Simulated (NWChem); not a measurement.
```tsv
	SMILES	formula	geometry optimised at
A	[S](C)[Be][Br]	CH3BeBrS	B3LYP/6-31G* (spherical d)
B	[NH2][GeH2][OH]	GeNH5O	PBE0/def2-SVP
C	F[Si](O)(F)C	CH4F2OSi	PBE0/def2-SVP
D	[SiH3][Mg][SiH3]	MgSi2H6	PBE-D3(BJ)/def2-SVP
```

Task: Rank by dipole moment, lowest first, as NWChem gives it at B3LYP/6-31G*. Flexible species stand in one conformer each, which need not be the lowest.

Result: D (0.00 D), B (0.61 D), C (1.04 D), A (1.87 D)
